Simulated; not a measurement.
Gas-phase electronic energies from the program, PBE0-D4/def2-TZVP geometries. CCSD(T)/CBS is the MP2 limit (def2-TZVPP, def2-QZVPP) plus CCSD(T) − MP2 in def2-TZVPP, frozen cores. This one scheme is used for every species. DFT in def2-TZVPP. B3LYP here is the variant with VWN-RPA as its local correlation; programs differ in this. Each species was taken in one conformer, which may not be the lowest.

`[BH2][AlH][O]C` + `C[SiH2]NCF` → `BN[SiH2]C` + `C[O][AlH][CH2]F`  (redistribution)

```tsv
level	ΔE (kJ/mol)	difference from CCSD(T)/CBS
PBE-D4	-183.3	3.3
r2SCAN-D4	-187.5	-0.9
PBE0-D4	-181.2	5.4
B3LYP-D4	-189.6	-3.0
ωB97X-V	-180.1	6.5
ωB97M-V	-190.7	-4.1
B2PLYP	-191.0	-4.4
PBE	-183.8	2.8
r2SCAN	-187.7	-1.1
PBE0	-181.6	5.0
B3LYP	-190.3	-3.7
HF/def2-TZVPP	-176.7	9.9
MP2/def2-TZVPP	-191.5	-4.9
SCS-MP2/def2-TZVPP	-187.6	-1.0
CCSD/def2-TZVPP	-181.9	4.7
CCSD(T)/def2-TZVPP	-183.5	3.1
HF/def2-QZVPP	-177.4	9.2
MP2/def2-QZVPP	-193.5	-6.9
SCS-MP2/def2-QZVPP	-189.7	-3.1
HF/CBS(def2)	-177.5	9.1
MP2/CBS(def2)	-194.6	-8.0
CCSD/CBS(def2)	-185.0	1.6
CCSD(T)/CBS	-186.6	0
```

Largest T1 diagnostic among the species: 0.012.

In def2-TZVPP, CCSD(T) changes the Hartree–Fock value by −6.8 kJ/mol (the triples alone add −1.6 kJ/mol) and MP2 changes it by −14.8 kJ/mol.

CCSD(T)/CBS has its own doubt, a few kJ/mol and more with outer-core shells, so smaller differences from it don't rank the levels.

Wall-clock times of runs on species here (10 to 13 atoms): PBE-D4/def2-TZVPP single point (4 runs), 3 to 4.6 s each on 2 to 4 threads; PBE0-D4/def2-TZVP vibrational analysis (2 runs), 2.2 to 3.8 min each on 2 threads. They ran on Arm Neoverse N1 or Arm Neoverse V1 (where recorded). Some hosts were shared, so the times are rough. The program was a development build.
